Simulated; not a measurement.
BMe2(OEt) (C₄H₁₁BO). Charge 0, multiplicity 1. Geometry r2SCAN-D4/def2-SVP.

```xyz
17

B    -0.3223    0.4747    0.7780
C    -0.5401    1.8281    1.5530
H    -1.2096    1.6768    2.4185
H    -0.9511    2.6302    0.9222
H     0.4165    2.1760    1.9837
C     0.1892   -0.8360    1.5084
H     1.0221   -1.3276    0.9764
H    -0.6221   -1.5866    1.5607
H     0.5132   -0.6412    2.5420
O    -0.6183    0.4885   -0.5539
C    -0.4578   -0.6283   -1.4173
C     0.8496   -0.5357   -2.1788
H    -0.5144   -1.5745   -0.8502
H    -1.3093   -0.6140   -2.1186
H     0.9395   -1.3637   -2.8993
H     0.9046    0.4143   -2.7320
H     1.7102   -0.5810   -1.4929
```

Estimate the orbital energies around the gap (eV) with HF/STO-3G, PBE-D4/def2-SVP, PBE-D4/def2-TZVP, r2SCAN-D4/def2-TZVP, PBE0-D4/def2-SVP.


```csv
orbital,HF/STO-3G,PBE-D4/def2-SVP,PBE-D4/def2-TZVP,r2SCAN-D4/def2-TZVP,PBE0-D4/def2-SVP
HOMO−13,-21.95,-15.15,-15.35,-16.10,-17.34
HOMO−12,-17.53,-12.65,-12.72,-13.19,-14.52
HOMO−11,-16.40,-11.50,-11.57,-12.01,-13.29
HOMO−10,-14.97,-10.51,-10.58,-10.96,-12.21
HOMO−9,-14.58,-9.96,-10.10,-10.53,-11.67
HOMO−8,-14.18,-9.61,-9.72,-10.11,-11.23
HOMO−7,-13.83,-9.48,-9.59,-9.97,-11.07
HOMO−6,-13.65,-9.24,-9.32,-9.68,-10.80
HOMO−5,-13.22,-8.94,-9.07,-9.45,-10.48
HOMO−4,-12.91,-8.61,-8.72,-9.07,-10.18
HOMO−3,-12.47,-8.47,-8.61,-8.96,-10.01
HOMO−2,-11.44,-7.67,-7.76,-8.08,-9.22
HOMO−1,-10.02,-7.11,-7.21,-7.49,-8.63
HOMO,-9.48,-6.41,-6.56,-6.85,-7.93
LUMO,8.66,-0.19,-0.35,0.05,0.83
LUMO+1,14.71,0.83,0.15,0.86,1.66
LUMO+2,16.62,1.65,0.94,1.75,2.52
LUMO+3,17.58,1.99,1.30,2.12,2.94
LUMO+4,18.37,2.10,1.40,2.21,2.99
LUMO+5,18.75,2.73,2.19,2.96,3.72
```

Time and hardware: 5 timed runs behind this (inputs of 17 atoms) took 0.15 to 5.5 s of wall time each (median 1.6 s), on 4 threads of Arm Neoverse V2. For example: PBE-D4/def2-SVP single point, 1.3 s; PBE0-D4/def2-SVP single point, 1.6 s; PBE-D4/def2-TZVP single point, 2.2 s; r2SCAN-D4/def2-TZVP single point, 5.5 s. The times give a sense of scale, and aren't a controlled comparison. The hosts were shared, and the program was a development build.
